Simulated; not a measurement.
Relaxations of different proposals for one formula. [ZnCl2]+. Multiplicity 2 throughout.

Atoms are numbered as in this geometry, which each start damages in one way:

```xyz
3

Zn     0.0000     0.0000     0.0000
Cl     1.5190     0.3776    -1.4564
Cl    -1.5190    -0.3776     1.4564
```
Charge +1, spin multiplicity 2.

The numbers are results of PBE/def2-TZVP, unrestricted, not measurements.

|  | start | first stationary point | final structure | point group | ΔE (kcal/mol) |
|---|---|---|---|---|---|
| A | all coordinates scaled by 0.88 | minimum | same bonds | D∞h | 0.0 |
| B | positions of Zn1 and Cl3 exchanged | minimum | lost Zn–Cl; formed Cl–Cl (bonds: 1 Cl–Cl, 1 Cl–Zn) | Cs | 31.8 |
| C | bond Zn1-Cl3 stretched by 0.5 A | minimum | same bonds | D∞h | 0.0 |
| D | all coordinates scaled by 1.25 | minimum | same bonds | D∞h | 0.0 |

ΔE is the electronic energy of the final structure above the lowest one found. Bonds are judged by distance (1.2 times the sum of covalent radii, 1.32 for bridging hydrogen, 1.5 where pieces are held stiffly; atoms across a flat four-ring of two O, N, S or halogen bridges, and doubly bridged s-block atoms, are not joined). These are local relaxations, not a global search.
The multiplicity was held at 2; other spin states were not compared, and one may lie lower.
B: The run left the line of its start without a push: numerical noise or an electronic solution of lower symmetry bent it.
